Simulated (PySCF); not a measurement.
**Steps of a relaxation of La(CN)3**

La(CN)3 (singlet; a saddle point, relaxed within its symmetry). PySCF 2.14.0, RKS BP86, La def2-SVP with ECP46, C def2-SVP, N def2-SVP; non-relativistic Hamiltonian with scalar-relativistic core potentials where named; density fitting; no spin-orbit coupling. Origin of the start: template. Columns: position (Å) and force (eV/Å). Energies are counted from the last step; some of the 6 steps are shown. Forces carry noise of the integration grid, about 0.01 to 0.03 eV/Å.

Run from Python with OMP_NUM_THREADS=2. Where DIIS fails, smearing, a level shift and second-order steps follow.
It took 38 s on 2 threads of Arm Neoverse N1, with other jobs on the host, from the converged density of the start.

```xyz
7
step 0  E = 0.061 eV
La    0.0000    0.0000    0.0000     0.01    0.00    0.00
C     2.5460    0.0000    0.0000    -1.79    0.00    0.00
N     3.7160    0.0000    0.0000     1.32    0.00    0.00
C    -1.2730    2.2049    0.0000     0.90   -1.56    0.00
N    -1.8580    3.2182    0.0000    -0.66    1.15    0.00
C    -1.2730   -2.2049    0.0000     0.90    1.56    0.00
N    -1.8580   -3.2182    0.0000    -0.66   -1.15    0.00
```

```xyz
7
step 2  E = 0.005 eV
La    0.0000    0.0000    0.0000     0.01    0.00    0.00
C     2.5113    0.0000    0.0000     0.07    0.00    0.00
N     3.6954    0.0000    0.0000    -0.23    0.00    0.00
C    -1.2556    2.1748    0.0000    -0.04    0.06    0.00
N    -1.8477    3.2003    0.0000     0.12   -0.20    0.00
C    -1.2556   -2.1748    0.0000    -0.04   -0.06    0.00
N    -1.8477   -3.2003    0.0000     0.12    0.20    0.00
```

```xyz
7
step 3  E = 0.000 eV
La    0.0000    0.0000    0.0000     0.01    0.00    0.00
C     2.4989    0.0000    0.0000    -0.10    0.00    0.00
N     3.6803    0.0000    0.0000     0.05    0.00    0.00
C    -1.2494    2.1641    0.0000     0.05   -0.09    0.00
N    -1.8402    3.1873    0.0000    -0.03    0.04    0.00
C    -1.2494   -2.1641    0.0000     0.05    0.09    0.00
N    -1.8402   -3.1873    0.0000    -0.03   -0.04    0.00
```

Question: Where does the relaxation end?

Answer: It converges at step 5 in D3h:
```xyz
7
step 5  E = 0
La    0.0000    0.0000    0.0000
C     2.4941    0.0000    0.0000
N     3.6761    0.0000    0.0000
C    -1.2470    2.1600    0.0000
N    -1.8380    3.1836    0.0000
C    -1.2470   -2.1600    0.0000
N    -1.8380   -3.1836    0.0000
```

Question: How did the contacts change?

Answer: 
```json
{"contact": "La1–C2 (CN)", "start (Å)": "2.546", "end (Å)": "2.494"}
{"contact": "La1–C4 (CN)", "start (Å)": "2.546", "end (Å)": "2.494"}
{"contact": "La1–C6 (CN)", "start (Å)": "2.546", "end (Å)": "2.494"}
```
